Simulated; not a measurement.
S3+, 13 electrons, occupied as [Ne] 3s2 3p1.

Calculated with a radial shooting solver on a logarithmic mesh with Libxc functionals: Dirac Kohn-Sham, PW91, spin-unpolarised, spherical densities, point nucleus; open shells fill j = l - 1/2 first.

Energy parts (eV):
part                      energy
total                 -10794.819
kinetic                10844.766
electron-nucleus      -25218.725
Hartree                 4246.331
exchange-correlation    -667.191

Orbitals (lengths in bohr, moments of r in powers of bohr; <r^-3> diverges for s and p1/2):
orbital  occ.  eigenvalue (eV)   <1/r>      <r>    <r^2>  <r^-3>
1s1/2       2        -2449.876   15.66  0.09687  0.01263       -
2s1/2       2        -253.4511   3.075   0.4779   0.2717       -
2p1/2       2        -199.3722   2.982   0.4392   0.2410       -
2p3/2       4        -198.0985   2.962   0.4414   0.2433   81.23
3s1/2       2         -52.3099  0.9101    1.519    2.639       -
3p1/2       1         -40.4391  0.8161    1.659    3.188       -
3p3/2       0         -40.3049  0.8130    1.664    3.206   8.609

The highest occupied level is 3p1/2 at -40.439 eV. For comparison, the ionisation energy in NIST's Atomic Spectra Database is 47.22 eV (semi-empirical). In exact Kohn-Sham theory the highest level is minus the ionisation energy, but local and semilocal functionals leave it too shallow, through self-interaction and a potential that decays too fast; potentials with the right tail come closer.

Run on one thread of a shared host, so times are rough (Arm Neoverse V2): 0.06 s of CPU time, 0.06 s wall, 14 iterations on 2476 mesh points.

Beside tabulated values, note that spin-unpolarised runs miss the spin-polarisation part of the exchange energy of open shells.
